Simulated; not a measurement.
Reactions of CH₄GeOS (`O=[C](S)[GeH3]`).

Isolated molecules relaxed with PBE0-D4/def2-TZVP; ΔE leaves out vibrations. CCSD(T)/CBS adds triple-zeta CCSD(T) − MP2 to the extrapolated MP2 energy (def2 sets, frozen cores). This one scheme is used for every species, atoms too. For atomizations the MP2-based limit and the directly extrapolated one differ by several kJ/mol either way, and by 10 to 25 for some Ge, Se and Sn compounds, so smaller differences from it don't rank the levels. Functionals use def2-TZVPP. Open shells (•) are unrestricted, without spin–orbit coupling. Spin–orbit coupling would lower the free atoms: a little for C, O, S; clearly for Ge. For Ge outer-core shells are correlated without core-valence functions, so the limit isn't a true one: a few kJ/mol of doubt a bond, and 10 to 20 or more in all where bonds break to atoms. Scalar relativity is left out up to krypton. One conformer a species, not always the lowest.

| reaction | MP2/CBS(def2) (kJ/mol) | ωB97X-V (kJ/mol) |
| --- | --- | --- |
| `O=[C](S)[GeH3]` + `NB(F)O[SiH3]` → `NB(F)[O][GeH3]` + `O=C([SiH3])S` | 54 | 46 |
| `O=[C](S)[GeH3]` + `N[SiH3]` → `O=C(S)N[SiH3]` + GeH₄ | -38 | -50 |
| `O=[C](S)[GeH3]` → `C1[O][GeH2][S]1` | -86 | -79 |
| `O=[C](S)[GeH3]` + `CCCF` → `F[CH2][GeH3]` + `CCC(=O)S` | -5 | -8 |
| `O=[C](S)[GeH3]` → C• + Ge• + 4 H• + O• + S• | 2655 | 2624 |
| `O=[C](S)[GeH3]` → `O[CH]1[S][GeH2]1` | 3 | 24 |
| `O=[C](S)[GeH3]` + H₂O → `O=[C](O)[GeH3]` + H₂S | -19 | -42 |
| `O=[C](S)[GeH3]` + `C=CC[SiH3]` → `C=C[CH2][GeH3]` + `O=C([SiH3])S` | 1 | 2 |
| `O=[C](S)[GeH3]` + `BO` → `BO[C](=O)[GeH3]` + H₂S | 13 | -3 |
| `O=[C](S)[GeH3]` → `C[S][Ge][OH]` | -213 | -190 |

Problem. Give the CCSD(T)/CBS values in the same order. (Estimate.)

Solution. The program gave: 52, -38, -77, -4, 2612, 14, -25, 1, 6, -204 kJ/mol.

Largest T1 diagnostic: 0.017, for `O=C([SiH3])S`.

Wall-clock times of runs on species here (3 to 12 atoms): PBE0-D4/def2-TZVPP single point (20 runs), 0.2 to 7.5 s each on 2 to 4 threads; wB97X-V/def2-TZVPP single point (20 runs), 0.45 to 13 s each on 2 to 4 threads; CCSD(T)/def2-TZVPP single point (20 runs), 0.3 s to 3.9 min each on 2 to 4 threads, plus one NVIDIA H100 GPU for one of the runs; PBE0-D4/def2-TZVP vibrational analysis (14 runs), 0.8 s to 3.1 min each on 2 to 4 threads. They ran on various AMD EPYC, Arm Neoverse and Intel Xeon processors (where recorded). Some hosts and some GPUs were shared, so the times are rough. The program was a development build.
